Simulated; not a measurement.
Two isomers of C3H8OSi: A = `CC1(O)C[SiH2]1`, B = `OC1([SiH3])CC1`.

Gas-phase electronic energies from the program, PBE0-D4/def2-TZVP geometries. CBS: MP2 limit from def2 TZ/QZ plus the TZ coupled-cluster correction, frozen cores. Functionals use def2-TZVPP. One conformer a species, not always the lowest.

(1) Which isomer does CCSD(T)/CBS put lower? Give the gap. (Estimate.)

(2) Give E(B) − E(A) in kJ/mol with B2PLYP, HF/def2-TZVPP, MP2/def2-TZVPP, CCSD(T)/def2-TZVPP, r2SCAN-D4, PBE0-D4, ωB97M-V. (Best estimate.)

Largest T1 diagnostic: 0.012.

Results:

(1) Computed: B, by 6.5 kJ/mol.

(2) The calculation gave: B2PLYP -9.0, HF/def2-TZVPP -30.6, MP2/def2-TZVPP -9.6, CCSD(T)/def2-TZVPP -9.1, r2SCAN-D4 -3.1, PBE0-D4 -6.6, ωB97M-V -9.3. None reverses the order clearly.

From PBE to PBE0 (25 % exact exchange), in def2-TZVPP and without D4, E(B) − E(A) moves by −5.9 kJ/mol. In def2-TZVPP, CCSD(T) changes the Hartree–Fock value by +21.6 kJ/mol (the triples alone add +3.6 kJ/mol) and MP2 changes it by +21.0 kJ/mol.

Wall-clock times of runs on species here (13 atoms): PBE0-D4/def2-TZVPP single point (2 runs), 2.2 to 3.6 s each; CCSD(T)/def2-TZVPP single point (2 runs), 1.8 to 3.5 min each. They ran on 4 threads of Arm Neoverse V2 or Intel Xeon Platinum 8488C. The hosts were shared, and the program was a development build.
